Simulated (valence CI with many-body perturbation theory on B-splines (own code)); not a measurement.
# Db89+: electric-dipole lines

Method: configuration interaction combined with many-body perturbation theory (CI+MBPT): six valence electrons over a frozen Dirac-Fock core [Ne], radial functions for each j: 9 s, 9 p, 8 d, 6 f, 3 g, 1 h, with the one-electron correlation potential Σ1, the two-electron term Σ2, the three-electron term Σ3, Breit, model QED; selected CI, second order for the rest, scaled by the run's own slope (own B-spline code, finite nucleus).

No measured spectrum was set against this ion. As an estimate, large intervals hold to a few tenths of a per cent, small ones and those within an open d or f shell to about a per cent. Among the levels kept, up to 1500 cm⁻¹ of a level comes from second order outside the variational space, and about a tenth of that is noise between levels of different J, which matters for small intervals.

Lines 1 to 50 of 175 in falling wavelength, among levels below 23039 × 10³ cm⁻¹, chosen from the strongest by gf and those to the six lowest levels. Wavelengths and rates use the calculated energies. Electric multipoles are in the length gauge with retardation, E1 and E2 with the static RPA response of the core. Weak lines are less certain than strong ones. Lines between different terms over intervals too small for the method are left out, as are lines whose strength nearly cancels. The highest levels of a list are the least certain.

Levels are named by their leading jj configuration (3d3/2^4 stands for four electrons in 3d with j = 3/2), which in mixed levels can hold well under half, so a name can repeat and another be missing. Letters in brackets count levels of one name in rising energy.

| λ vac (Å) | Upper | Lower | A (s⁻¹) | S (a.u.) |
| --- | --- | --- | --- | --- |
| 52.58 | (3s 3p1/2^2 3p3/2^2 3d3/2) J=2 [a] | (3s^2 3p1/2 3p3/2^2 3d3/2) J=2 [c] | 1.61e+09 | 5.78e-04 |
| 49.34 | (3s 3p1/2^2 3p3/2^2 3d3/2) J=3 | (3s^2 3p1/2 3p3/2^2 3d3/2) J=2 [c] | 7.63e+09 | 3.16e-03 |
| 46.07 | (3s 3p1/2^2 3p3/2^2 3d3/2) J=3 | (3s^2 3p1/2 3p3/2^2 3d3/2) J=3 [b] | 2.38e+09 | 8.04e-04 |
| 45.46 | (3s 3p1/2^2 3p3/2^2 3d3/2) J=2 [b] | (3s^2 3p1/2 3p3/2^2 3d3/2) J=1 [d] | 6.45e+09 | 1.50e-03 |
| 45.16 | (3s 3p1/2^2 3p3/2^2 3d3/2) J=4 | (3s^2 3p1/2 3p3/2^2 3d3/2) J=3 [b] | 2.05e+10 | 8.36e-03 |
| 41.81 | (3s 3p1/2^2 3p3/2^2 3d3/2) J=2 [b] | (3s^2 3p1/2 3p3/2^2 3d3/2) J=1 [c] | 1.96e+10 | 3.53e-03 |
| 40.58 | (3s 3p1/2^2 3p3/2^2 3d3/2) J=2 [c] | (3s^2 3p1/2 3p3/2^2 3d3/2) J=1 [d] | 1.56e+10 | 2.58e-03 |
| 40.31 | (3s 3p1/2^2 3p3/2^2 3d3/2) J=2 [b] | (3s^2 3p1/2 3p3/2^2 3d3/2) J=2 [c] | 8.10e+09 | 1.31e-03 |
| 39.83 | (3s 3p1/2^2 3p3/2^2 3d3/2) J=2 [a] | (3s^2 3p1/2 3p3/2^2 3d3/2) J=3 [a] | 6.79e+09 | 1.06e-03 |
| 39.70 | (3s^2 3p1/2 3p3/2 3d3/2^2) J=3 [a] | (3s^2 3p1/2 3p3/2^2 3d3/2) J=3 [b] | 6.86e+09 | 1.48e-03 |
| 39.50 | (3s 3p1/2^2 3p3/2^2 3d3/2) J=1 [a] | (3s^2 3p1/2 3p3/2^2 3d3/2) J=1 [b] | 1.92e+10 | 1.75e-03 |
| 39.46 | (3s 3p1/2^2 3p3/2^3) J=2 | (3s^2 3p1/2 3p3/2^3) J=2 | 2.72e+10 | 4.13e-03 |
| 38.96 | (3s 3p1/2^2 3p3/2^2 3d3/2) J=3 | (3s^2 3p1/2 3p3/2^2 3d3/2) J=4 | 5.05e+09 | 1.03e-03 |
| 38.83 | (3s^2 3p1/2 3p3/2 3d3/2^2) J=3 [b] | (3s^2 3p1/2 3p3/2^2 3d3/2) J=2 [c] | 3.22e+09 | 6.52e-04 |
| 38.53 | (3s 3p1/2^2 3p3/2^2 3d3/2) J=2 [a] | (3s^2 3p1/2 3p3/2^2 3d3/2) J=2 [a] | 3.48e+10 | 4.91e-03 |
| 38.51 | (3s^2 3p1/2 3p3/2 3d3/2^2) J=2 | (3s^2 3p1/2 3p3/2^2 3d3/2) J=2 [b] | 6.71e+09 | 9.46e-04 |
| 38.41 | (3s 3p1/2^2 3p3/2^2 3d3/2) J=1 [c] | (3s^2 3p1/2 3p3/2^2 3d3/2) J=1 [c] | 2.28e+10 | 1.91e-03 |
| 38.31 | (3s 3p1/2^2 3p3/2^2 3d3/2) J=4 | (3s^2 3p1/2 3p3/2^2 3d3/2) J=4 | 3.50e+10 | 8.73e-03 |
| 38.15 | (3s 3p1/2^2 3p3/2^2 3d3/2) J=1 [a] | (3s^2 3p1/2 3p3/2^2 3d3/2) J=0 | 1.53e+10 | 1.26e-03 |
| 37.94 | (3s 3p1/2^2 3p3/2^2 3d3/2) J=3 | (3s^2 3p1/2 3p3/2^2 3d3/2) J=3 [a] | 3.87e+10 | 7.31e-03 |
| 37.93 | (3s 3p1/2^2 3p3/2^3) J=2 | (3s^2 3p1/2 3p3/2^3) J=1 | 4.67e+10 | 6.29e-03 |
| 37.87 | (3s 3p1/2^2 3p3/2^2 3d3/2) J=1 [a] | (3s^2 3p1/2 3p3/2^2 3d3/2) J=2 [a] | 1.88e+10 | 1.51e-03 |
| 37.56 | (3s^2 3p1/2 3p3/2^2 3d3/2) J=1 [a] | (3s^2 3p1/2 3p3/2^3) J=2 | 1.94e+10 | 1.52e-03 |
| 37.32 | (3s 3p1/2^2 3p3/2^2 3d3/2) J=4 | (3s^2 3p1/2 3p3/2^2 3d3/2) J=3 [a] | 1.97e+10 | 4.56e-03 |
| 37.14 | (3s 3p1/2^2 3p3/2^2 3d3/2) J=1 [c] | (3s^2 3p1/2 3p3/2^2 3d3/2) J=2 [c] | 1.32e+10 | 1.00e-03 |
| 37.13 | (3s 3p1/2^2 3p3/2^2 3d3/2) J=2 [a] | (3s^2 3p1/2 3p3/2^2 3d3/2) J=1 [a] | 4.37e+10 | 5.52e-03 |
| 37.05 | (3s^2 3p1/2 3p3/2 3d3/2^2) J=1 | (3s^2 3p1/2 3p3/2^2 3d3/2) J=2 [b] | 8.38e+10 | 6.31e-03 |
| 36.88 | (3s^2 3p1/2 3p3/2 3d3/2^2) J=3 [a] | (3s^2 3p1/2 3p3/2^2 3d3/2) J=2 [b] | 5.13e+09 | 8.89e-04 |
| 36.85 | (3s^2 3p1/2 3p3/2 3d3/2^2) J=4 | (3s^2 3p1/2 3p3/2^2 3d3/2) J=3 [b] | 1.10e+10 | 2.45e-03 |
| 36.78 | (3s^2 3p1/2 3p3/2 3d3/2^2) J=3 [b] | (3s^2 3p1/2 3p3/2^2 3d3/2) J=3 [b] | 2.36e+10 | 4.06e-03 |
| 36.76 | (3s 3p1/2^2 3p3/2^2 3d3/2) J=3 | (3s^2 3p1/2 3p3/2^2 3d3/2) J=2 [a] | 3.12e+10 | 5.36e-03 |
| 36.51 | (3s 3p1/2^2 3p3/2^2 3d3/2) J=1 [a] | (3s^2 3p1/2 3p3/2^2 3d3/2) J=1 [a] | 1.61e+10 | 1.16e-03 |
| 36.43 | (3s 3p1/2^2 3p3/2^2 3d3/2) J=2 [c] | (3s^2 3p1/2 3p3/2^2 3d3/2) J=2 [c] | 2.97e+10 | 3.55e-03 |
| 36.23 | (3s^2 3p1/2 3p3/2^2 3d3/2) J=2 [a] | (3s^2 3p1/2 3p3/2^3) J=2 | 1.38e+10 | 1.62e-03 |
| 36.17 | (3s^2 3p1/2 3p3/2^2 3d3/2) J=1 [a] | (3s^2 3p1/2 3p3/2^3) J=1 | 2.06e+10 | 1.44e-03 |
| 35.54 | (3s 3p1/2^2 3p3/2^2 3d3/2) J=1 [b] | (3s^2 3p1/2 3p3/2^2 3d3/2) J=1 [b] | 2.69e+10 | 1.79e-03 |
| 35.50 | (3s 3p1/2^2 3p3/2^2 3d3/2) J=2 [b] | (3s^2 3p1/2 3p3/2^2 3d3/2) J=2 [b] | 5.91e+10 | 6.53e-03 |
| 35.15 | (3s^2 3p1/2 3p3/2 3d3/2^2) J=2 | (3s^2 3p1/2 3p3/2^2 3d3/2) J=1 [b] | 7.22e+09 | 7.74e-04 |
| 35.15 | (3s^2 3p1/2 3p3/2^2 3d3/2) J=3 [a] | (3s^2 3p1/2 3p3/2^3) J=2 | 1.10e+10 | 1.66e-03 |
| 34.94 | (3s^2 3p1/2^2 3d3/2 3d5/2) J=2 | (3s^2 3p1/2^2 3p3/2 3d5/2) J=1 | 1.38e+10 | 1.46e-03 |
| 34.93 | (3s^2 3p1/2 3p3/2^2 3d3/2) J=2 [a] | (3s^2 3p1/2 3p3/2^3) J=1 | 1.06e+10 | 1.12e-03 |
| 34.89 | (3s^2 3p1/2^2 3p3/2 3d3/2) J=1 | (3s^2 3p1/2^2 3p3/2^2) J=0 | 1.55e+10 | 9.72e-04 |
| 34.88 | (3s 3p1/2^2 3p3/2^2 3d3/2) J=1 [a] | (3s 3p1/2^2 3p3/2^3) J=2 | 6.23e+10 | 3.92e-03 |
| 34.86 | (3s^2 3p1/2 3p3/2 3d3/2^2) J=2 | (3s^2 3p1/2 3p3/2^2 3d3/2) J=3 [a] | 5.80e+10 | 6.07e-03 |
| 34.85 | (3s^2 3p1/2 3p3/2^2 3d3/2) J=1 [b] | (3s^2 3p1/2 3p3/2^3) J=2 | 1.21e+11 | 7.57e-03 |
| 34.71 | (3s^2 3p1/2^2 3d3/2 3d5/2) J=3 | (3s^2 3p1/2^2 3p3/2 3d5/2) J=3 | 8.84e+09 | 1.28e-03 |
| 34.70 | (3s^2 3p1/2 3p3/2^2 3d3/2) J=0 | (3s^2 3p1/2 3p3/2^3) J=1 | 4.19e+10 | 8.64e-04 |
| 34.61 | (3s 3p1/2^2 3p3/2^2 3d3/2) J=2 [c] | (3s^2 3p1/2 3p3/2^2 3d3/2) J=3 [b] | 2.03e+10 | 2.08e-03 |
| 34.45 | (3s 3p1/2^2 3p3/2^2 3d3/2) J=1 [b] | (3s^2 3p1/2 3p3/2^2 3d3/2) J=0 | 4.15e+10 | 2.51e-03 |
| 34.31 | (3s^2 3p1/2 3p3/2 3d3/2^2) J=3 [a] | (3s^2 3p1/2 3p3/2^2 3d3/2) J=4 | 1.30e+11 | 1.81e-02 |

The run behind this took 5.5 min of wall time on one thread of Intel Xeon at 2.3 GHz. The host was shared with other jobs, which can slow a run.
